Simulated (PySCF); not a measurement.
Pd (SMILES [Pd]), singlet (core potentials on Pd). Base run: DF-HF/def2-TZVPD run with PySCF.

Here is a job for PySCF.
```python
from pyscf import gto, scf
import numpy

mol = gto.Mole()
mol.atom = '''
    Pd    0.000000    0.000000    0.000000
'''
mol.basis = 'def2-tzvpd'
mol.ecp = {'Pd': 'def2-tzvpd'}
mol.charge = 0
mol.spin = 0
mol.verbose = 4
mol.build()
print('smallest overlap eigenvalue', numpy.linalg.eigvalsh(mol.intor('int1e_ovlp'))[0])

mf = scf.RHF(mol)
mf = mf.density_fit(auxbasis='def2-universal-jkfit')
mf.kernel()
```

The base run was repeated with changes; each row names its change, and settings that it needs were set with it.

| change | ΔE vs base (µEh) | basis functions | orbitals kept | SCF cycles |
|---|---|---|---|---|
| base | 0.0 | 40 | 40 | 11 |
| remove_linear_dep_ threshold = 1e-3 | 0.0 | 40 | 40 | 11 |
| cart = on | -36.3 | 46 | 46 | 11 |
| remove_linear_dep_ threshold = 1e-4 | 0.0 | 40 | 40 | 11 |
| remove_linear_dep_ threshold = 1e-2 | 0.0 | 40 | 40 | 11 |
| remove_linear_dep_ threshold = 1e-6 | 0.0 | 40 | 40 | 11 |
| remove_linear_dep_ threshold = 1e-8 | 0.0 | 40 | 40 | 11 |
| remove_linear_dep_ threshold = 1e-5 | 0.0 | 40 | 40 | 11 |
